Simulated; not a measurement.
# Nudged elastic band run: FGaH$_{2}$O

Input:

```yaml
crystal:
  periodic: [false, false, false]
  atoms:
    - { symbol: O, position_ang: [-1.150405, -0.588231, -0.295428] }
    - { symbol: Ga, position_ang: [0.386036, 0.279437, 0.017456] }
    - { symbol: F, position_ang: [0.439685, 1.791502, -0.888792] }
    - { symbol: H, position_ang: [-1.207691, -1.429494, 0.194625] }
    - { symbol: H, position_ang: [1.582375, -0.126914, 0.930839] }
magnetization:
  spin_polarized: true
basis:
  gaussian: { orbitals: def2-SVP }
hamiltonian:
  xc: pbe
  dispersion: d4
neb:
  order_check: false
  images: 5
  f_tol: 0.05
  max_iterations: 60
  final_atoms:
    - { symbol: O, position_ang: [-0.28762049, -0.76114084, 0.54255737] }
    - { symbol: Ga, position_ang: [0.20274195, 1.58618065, 0.4640674] }
    - { symbol: F, position_ang: [-0.06880568, 0.9683949, -1.27864721] }
    - { symbol: H, position_ang: [-0.29455056, -0.53804324, -0.42946661] }
    - { symbol: H, position_ang: [0.49823478, -1.32909147, 0.66018905] }
  initial_path:
    images:
      - { positions_ang: [[-1.150405, -0.588231, -0.295428], [0.386036, 0.279437, 0.017456], [0.439685, 1.791502, -0.888792], [-1.207691, -1.429494, 0.194625], [1.582375, -0.126914, 0.930839]] }
      - { positions_ang: [[-0.87151342, -0.73160612, -0.26994487], [0.47044277, 0.39554613, 0.11127353], [0.34569061, 1.76974076, -0.90179602], [-1.16986104, -1.21382574, 0.23365249], [1.27524109, -0.29355503, 0.78551486]] }
      - { positions_ang: [[-0.59262184, -0.87498124, -0.24446173], [0.55484954, 0.51165526, 0.20509106], [0.25169621, 1.74797952, -0.91480003], [-1.13203108, -0.99815748, 0.27267998], [0.96810717, -0.46019607, 0.64019073]] }
      - { positions_ang: [[-0.31373027, -1.01835636, -0.2189786], [0.63925631, 0.62776439, 0.29890859], [0.15770182, 1.72621829, -0.92780405], [-1.09420111, -0.78248922, 0.31170747], [0.66097326, -0.6268371, 0.49486659]] }
      - { positions_ang: [[-0.30502701, -0.93261786, 0.03486672], [0.49375152, 0.94723648, 0.35396152], [0.08219932, 1.47361049, -1.04475177], [-0.82765093, -0.70100723, 0.06464944], [0.6067271, -0.86092189, 0.54997408]] }
      - { positions_ang: [[-0.29632375, -0.84687935, 0.28871205], [0.34824673, 1.26670857, 0.40901446], [0.00669682, 1.2210027, -1.16169949], [-0.56110074, -0.61952524, -0.18240858], [0.55248094, -1.09500668, 0.60508156]] }
      - { positions_ang: [[-0.28762049, -0.76114084, 0.54255737], [0.20274195, 1.58618065, 0.4640674], [-0.06880568, 0.9683949, -1.27864721], [-0.29455056, -0.53804324, -0.42946661], [0.49823478, -1.32909147, 0.66018905]] }
```

Launched with:

```bash
$ dft run input.yaml --threads 2 --pin off --max-ram 3072MiB --backend cpu --events-out ev --progress --plain --runs-dir out
```

Output, in part (warnings, iteration lines, the closing report on the highest movable image, with atoms numbered from 0):

```
NEB end point (image 0): max|allowed force component| = 1.485e-2 eV/Å (the criterion of neb.relax_end_points is 1.000e-2)
NEB end point (image 6): max|allowed force component| = 1.477e-2 eV/Å (the criterion of neb.relax_end_points is 1.000e-2)
NEB iter   1: max|band force component| = 9.341e1 eV/Å  barrier→ = 15.0025 eV  barrier← = 15.2068 eV  Δτ_max = 0.1835 Å  (196 SCF iters)
NEB iter   2: max|band force component| = 2.946e1 eV/Å  barrier→ = 6.1524 eV  barrier← = 6.3567 eV  Δτ_max = 0.1981 Å  (160 SCF iters)
NEB iter   3: max|band force component| = 1.450e1 eV/Å  barrier→ = 2.5898 eV  barrier← = 2.7941 eV  Δτ_max = 0.1943 Å  (161 SCF iters)
NEB iter   4: max|band force component| = 7.450e0 eV/Å  barrier→ = 1.8368 eV  barrier← = 2.0411 eV  Δτ_max = 0.2000 Å  (156 SCF iters)
NEB iter   5: max|band force component| = 4.480e0 eV/Å  barrier→ = 1.5272 eV  barrier← = 1.7315 eV  Δτ_max = 0.2000 Å  (159 SCF iters)
NEB iter   6: max|band force component| = 3.322e0 eV/Å  barrier→ = 1.5196 eV  barrier← = 1.7239 eV  Δτ_max = 0.1582 Å  (156 SCF iters)
NEB iter   7: max|band force component| = 2.352e0 eV/Å  barrier→ = 1.3978 eV  barrier← = 1.6021 eV  Δτ_max = 0.1938 Å  (154 SCF iters)
NEB iter   8: max|band force component| = 1.901e0 eV/Å  barrier→ = 1.2154 eV  barrier← = 1.4197 eV  Δτ_max = 0.1971 Å  (153 SCF iters)
NEB iter   9: max|band force component| = 1.051e0 eV/Å  barrier→ = 1.3037 eV  barrier← = 1.5080 eV  Δτ_max = 0.1975 Å  (156 SCF iters)
NEB iter  10: max|band force component| = 5.376e-1 eV/Å  barrier→ = 1.6177 eV  barrier← = 1.8220 eV  Δτ_max = 0.2000 Å  (157 SCF iters)
NEB iter  11: max|band force component| = 1.159e0 eV/Å  barrier→ = 2.1186 eV  barrier← = 2.3229 eV  Δτ_max = 0.0995 Å  (153 SCF iters)
NEB iter  12: max|band force component| = 1.148e0 eV/Å  barrier→ = 2.1506 eV  barrier← = 2.3549 eV  Δτ_max = 0.0989 Å  (148 SCF iters)
NEB iter  13: max|band force component| = 1.221e0 eV/Å  barrier→ = 2.0100 eV  barrier← = 2.2143 eV  Δτ_max = 0.1575 Å  (148 SCF iters)
NEB iter  14: max|band force component| = 1.296e0 eV/Å  barrier→ = 1.8937 eV  barrier← = 2.0980 eV  Δτ_max = 0.1535 Å  (150 SCF iters)
NEB iter  15: max|band force component| = 5.484e-1 eV/Å  barrier→ = 1.9611 eV  barrier← = 2.1654 eV  CI = image 3  Δτ_max = 0.1312 Å  (154 SCF iters)
NEB iter  16: max|band force component| = 3.774e-1 eV/Å  barrier→ = 1.9550 eV  barrier← = 2.1592 eV  CI = image 3  Δτ_max = 0.0597 Å  (148 SCF iters)
NEB iter  17: max|band force component| = 2.129e-1 eV/Å  barrier→ = 1.9485 eV  barrier← = 2.1528 eV  CI = image 3  Δτ_max = 0.0387 Å  (133 SCF iters)
NEB iter  18: max|band force component| = 1.004e-1 eV/Å  barrier→ = 1.9458 eV  barrier← = 2.1501 eV  CI = image 3  Δτ_max = 0.0108 Å  (135 SCF iters)
NEB iter  19: max|band force component| = 6.072e-2 eV/Å  barrier→ = 1.9449 eV  barrier← = 2.1492 eV  CI = image 3  Δτ_max = 0.0536 Å  (129 SCF iters)
NEB iter  20: max|band force component| = 5.872e-2 eV/Å  barrier→ = 1.9437 eV  barrier← = 2.1480 eV  CI = image 3  Δτ_max = 0.0248 Å  (137 SCF iters)
NEB iter  21: max|band force component| = 7.512e-2 eV/Å  barrier→ = 1.9421 eV  barrier← = 2.1464 eV  CI = image 3  Δτ_max = 0.0125 Å  (135 SCF iters)
NEB iter  22: max|band force component| = 4.747e-2 eV/Å  barrier→ = 1.9413 eV  barrier← = 2.1456 eV  CI = image 3  Δτ_max = 0.0125 Å  (136 SCF iters)
NEB iter  23: max|band force component| = 6.037e-2 eV/Å  barrier→ = 1.9405 eV  barrier← = 2.1448 eV  CI = image 3  Δτ_max = 0.0250 Å  (29 SCF iters)
NEB iter  24: max|band force component| = 4.927e-2 eV/Å  barrier→ = 1.9396 eV  barrier← = 2.1438 eV  CI = image 3  Δτ_max = 0.0000 Å  (281 SCF iters)
Total energy: -57151.01830622 eV, -2100.2611844022 hartree
Atom 0 at    -0.370981    -0.933482    -0.090392 Å, force     0.001965    -0.022603    -0.015030 eV/Å
Atom 1 at     0.786824     0.626094    -0.042396 Å, force     0.001621     0.011806     0.002572 eV/Å
Atom 2 at     0.157516     2.068443    -0.860459 Å, force    -0.000226    -0.002940     0.001052 eV/Å
Atom 3 at    -1.325587    -1.090993     0.088363 Å, force    -0.003249     0.012168     0.008154 eV/Å
Atom 4 at     0.802228    -0.743763     0.863583 Å, force    -0.000111     0.001569     0.003252 eV/Å
Dipole moment:    -0.095570    -0.232657     0.279869 e Å
```

It converged. The band force fell under the threshold earlier too, but the program's further tests of the path sent the band on. Neighbouring images differ by up to 1.8 eV, so the band resolves the path poorly. A vibrational analysis at the climbing image gives one clearly imaginary mode, 1156i cm⁻¹: a first-order saddle point. The orbitals stay closed-shell, which can raise the energy where a bond breaks towards radicals; this wasn't checked here.

Final band (atoms are numbered from 1 in the order of the input):

```tsv
image	path coordinate (Å)	energy (kJ/mol)	Ga2–H5 (Å)	O1–H5 (Å)
0	0.00	0.0	1.56	3.03
1	0.79	15.2	1.56	3.03
2	1.59	65.2	1.54	2.25
3	2.38	187.1	1.64	1.52
4	3.31	9.2	2.48	0.98
5	4.23	-3.6	3.03	0.97
6	5.16	-19.7	2.94	0.98
```

Run time: 92 s on 2 threads of Intel(R) Xeon(R) Platinum 8488C (Sapphire Rapids), with other jobs on the host, peak memory 0.16 GiB.
